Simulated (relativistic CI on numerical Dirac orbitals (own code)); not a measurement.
## Calculated levels, Th¹³⁺

Method of calculation: Dirac-Coulomb-Breit CI, KLI orbitals optimised for each configuration, model QED, unscaled Slater integrals (own radial code, finite nucleus).

Configuration list (outside the closed core [Kr] 4d10 4f14): 5s²5p⁶5d⁹, 5s²5p⁶5d⁸5f, 5s²5p⁵5d¹⁰, 5s²5p⁶5d⁸6s, 5s²5p⁶5d⁸6p, 5s²5p⁶5d⁸5g, 5s5p⁶5d¹⁰, 5s²5p⁶5d⁷6s6p, 5s²5p⁵5d⁹5f, 5s²5p⁶5d⁷5f6s, 5s²5p⁶5d⁸6d, 5s²5p⁶5d⁸7s, 5s²5p⁵5d⁹5g, 5s²5p⁶5d⁸7p, 5s²5p⁶5d⁷6s², 5s²5p⁶5d⁶5f6s², 5s²5p⁶5d⁶6s²6p, 5s²5p⁶5d⁶5g6s². Double excitations out of closed p, d and f shells are left out; levels of such configurations are missing from the list, as are those of other unlisted configurations, and high levels can miss mixing partners.

The lowest level is 5s²5p⁶5d⁹ ²D5/2, with 100 % of that term; Hund's rules for 5s²5p⁶5d⁹ give ²D with J = 5/2, in agreement.

```
No.  Configuration  Term     J  E (cm⁻¹)    %  Landé g        jj configuration (%)
  1      5s²5p⁶5d⁹    ²D   5/2         0  100    1.199               5d5/2^5 (100)
  2      5s²5p⁶5d⁹    ²D   3/2     59264  100    0.798       5d3/2^3 5d5/2^6 (100)
  3      5d⁸(3F)6s    ⁴F   9/2    526035   92    1.314             5d5/2^4 6s (97)
  4      5d⁸(3F)6s    ²F   7/2    537318   54    1.149             5d5/2^4 6s (96)
  5      5d⁸(1D)6s    ²D   5/2    544293   46    1.354             5d5/2^4 6s (99)
  6      5d⁸(1D)6s    ²D   3/2    548760   52    0.940             5d5/2^4 6s (97)
  7      5d⁸(3P)6s    ⁴P   1/2    575207   54    2.227             5d5/2^4 6s (92)
  8      5d⁸(3F)6s    ⁴F   7/2    585967   64    1.198     5d3/2^3 5d5/2^5 6s (97)
  9      5d⁸(3F)6s    ⁴F   5/2    586429   75    1.034     5d3/2^3 5d5/2^5 6s (98)
 10      5d⁸(3P)6s    ⁴P   3/2    600260   64    1.334     5d3/2^3 5d5/2^5 6s (96)
 11      5d⁸(3P)6s    ⁴P   5/2    602041   42    1.231     5d3/2^3 5d5/2^5 6s (99)
 12      5d⁸(3P)6s    ²P   3/2    610068   56    1.275     5d3/2^3 5d5/2^5 6s (94)
 13      5d⁸(1G)6s    ²G   9/2    612539   92    1.128     5d3/2^3 5d5/2^5 6s (97)
 14      5d⁸(1G)6s    ²G   7/2    614405   88    0.919     5d3/2^3 5d5/2^5 6s (99)
 15      5d⁸(3P)6s    ²P   1/2    615783   74    1.178     5d3/2^3 5d5/2^5 6s (97)
 16      5d⁸(3F)6s    ⁴F   3/2    653178   43    0.711     5d3/2^2 5d5/2^6 6s (93)
 17      5d⁸(3F)6s    ²F   5/2    656776   39    1.063     5d3/2^2 5d5/2^6 6s (98)
 18      5d⁸(1S)6s    ²S   1/2    698326   63    1.930     5d3/2^2 5d5/2^6 6s (94)
 19      5d⁸(3F)6p   ⁴D°   7/2    699305   52    1.299          5d5/2^4 6p1/2 (96)
 20      5d⁸(3F)6p   ²G°   9/2    702597   41    1.161          5d5/2^4 6p1/2 (96)
 21      5d⁸(1D)6p   ²D°   3/2    713611   31    1.264          5d5/2^4 6p1/2 (95)
 22      5d⁸(1D)6p   ²F°   5/2    715766   39    1.076          5d5/2^4 6p1/2 (97)
 23      5d⁸(1S)6p   ²P°   1/2    742657   51    0.679          5d5/2^4 6p1/2 (89)
 24      5d⁸(3F)6p   ⁴G°   7/2    755465   54    1.027  5d3/2^3 5d5/2^5 6p1/2 (93)
 25      5d⁸(3F)6p   ⁴F°   5/2    756294   32    1.112  5d3/2^3 5d5/2^5 6p1/2 (86)
 26     5s²5p⁵5d¹⁰   ²P°   3/2    757432   42    1.380                5p3/2^3 (42)
 27      5d⁸(3F)5f   ⁴D°   5/2    765065   29    1.191          5d5/2^4 5f5/2 (85)
 28      5d⁸(3P)6p   ⁴D°   3/2    765865   22    1.217  5d3/2^3 5d5/2^5 6p1/2 (64)
 29      5d⁸(3F)5f   ⁴F°   7/2    766576   50    1.227          5d5/2^4 5f5/2 (74)
 30    5s²5p⁶5d⁸6p   ²F°   5/2    771182   16    1.071  5d3/2^3 5d5/2^5 6p1/2 (68)
 31      5d⁸(3P)6p   ⁴P°   1/2    771388   50    1.767  5d3/2^3 5d5/2^5 6p1/2 (82)
 32      5d⁸(3F)5f   ⁴F°   9/2    773881   62    1.259          5d5/2^4 5f7/2 (55)
 33      5d⁸(3F)5f   ⁴D°   3/2    775903   20    1.134          5d5/2^4 5f5/2 (37)
 34      5d⁸(3F)5f   ⁴I°  15/2    778701   89    1.184          5d5/2^4 5f7/2 (98)
 35      5d⁸(3F)5f   ⁴I°  13/2    778770   42    1.104          5d5/2^4 5f5/2 (91)
 36      5d⁸(1G)6p   ²H°   9/2    779608   62    0.981  5d3/2^3 5d5/2^5 6p1/2 (81)
 37      5d⁸(1D)5f   ²F°   5/2    780125   27    1.138          5d5/2^4 5f5/2 (51)
 38      5d⁸(1G)5f   ²P°   1/2    781304   42    1.307          5d5/2^4 5f7/2 (86)
 39      5d⁸(3F)5f   ⁴H°  11/2    782685   42    1.162          5d5/2^4 5f5/2 (69)
 40      5d⁸(3P)6p   ⁴D°   3/2    783027   27    1.274  5d3/2^3 5d5/2^5 6p1/2 (87)
 41      5d⁸(3F)5f   ⁴D°   7/2    784352   35    1.218          5d5/2^4 5f7/2 (43)
 42      5d⁸(3F)5f   ⁴H°  13/2    785935   61    1.165          5d5/2^4 5f7/2 (91)
 43      5d⁸(1G)6p   ²F°   7/2    786687   39    1.141  5d3/2^3 5d5/2^5 6p1/2 (62)
 44      5d⁸(3F)5f   ²G°   9/2    789444   40    1.052          5d5/2^4 5f5/2 (52)
 45      5d⁸(1D)5f   ²D°   3/2    793093   34    1.128          5d5/2^4 5f5/2 (66)
```

Energies count from the lowest computed level; ° marks odd parity. Percentages are summed over parent terms; the parents shown are those of the largest component, closed shells are left out there. Filled j subshells are mostly left out of the jj labels.

The mean weight of the leading LS term, summed over parents, in these 45 levels is 52 %, and that of the leading jj configuration (from the same eigenvectors) 84 %, so jj coupling describes them better and the LS labels are nominal.

At this charge transitions that keep the count of f electrons are usually good to a few per cent. Terms inside the open d or f shell come out 10 to 20 % too wide with unscaled integrals. Levels and lines within the n = 5 or 6 shells can be off by up to 10 % or somewhat more, and those that change n by about 2 %, since core polarisation is missing. Levels that differ in their count of f electrons can be misplaced by several ten thousand cm⁻¹, since the correlation energy of f electrons is missing or only estimated; rates across such gaps can be off by orders of magnitude.

LS names give the leading component of a level, which can be under half, so a name can repeat, a term be missing and a line seem to break the LS rules.

The run behind this took 2.4 s of wall time on one thread of Arm Neoverse V1. The host was shared with other jobs, which can slow a run.
